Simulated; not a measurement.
Numerical settings for neutral flerovium, [Rn] 5f14 6d10 7s2 7p2. Method: scalar-relativistic Kohn-Sham, PBE, spin-polarised, spherical densities, point nucleus; open shells are filled with parallel spins first (spin-orbit coupling, left out, can overturn this in heavy ions); computed with a radial shooting solver on a logarithmic mesh with Libxc functionals. The defaults (mesh step 0.008 in ln r, mesh end at 40 bohr or more with all orbitals vanishing there, Anderson mixing 0.5 over 9 steps, residual threshold near 1e-9 with the energy settled to 1e-9 hartree or 1e-11 of itself, here a cap of 66 iterations) give E = -49435.896 hartree and 7p at -3.610 eV in 15 iterations. Run on one thread of a shared host, so times are rough (Arm Neoverse V1): 0.47 s of CPU time, 0.47 s wall, 15 iterations on 2728 mesh points. Changes against that run (0 stands for a change within the tolerance of the run):

| setting | iterations | converged | E (mhartree) | e(7p) (meV) | CPU (s) |
|---|---|---|---|---|---|
| mesh step in ln r 0.2 | 4 | no | diverged | - | 0.02 |
| mesh step in ln r 0.12 | 4 | no | diverged | - | 0.02 |
| mesh step in ln r 0.03 | 15 | yes | +0.0469 | 0 | 0.15 |
| mesh end (bohr) 20 | 15 | yes | 0 | +0.0102 | 0.46 |
| mesh end (bohr) 8 | 15 | yes | +8.95 | +384 | 0.44 |
| residual threshold 0.1 | 10 | yes | 0 | +0.0419 | 0.37 |
| residual threshold 1e-13 | 22 | yes | 0 | 0 | 0.55 |
| mixing 0.2 | 19 | yes | 0 | 0 | 0.59 |
| linear mixing, mixing 0.2 | 66 | no | -0.00175 | 0 | 1.7 |
| linear mixing, mixing 1 | 66 | no | +1.29e+06 | +3.62e+03 | 6.1 |
| mixing history 2 | 20 | yes | 0 | 0 | 0.6 |
| iteration cap 3 | 3 | no | -1.13e+03 | -273 | 0.14 |

Settings that end as converged yet miss the energy by more than 1 mhartree: mesh end (bohr) 8 (+0.00895 hartree). A mesh that ends early acts as a hard wall.
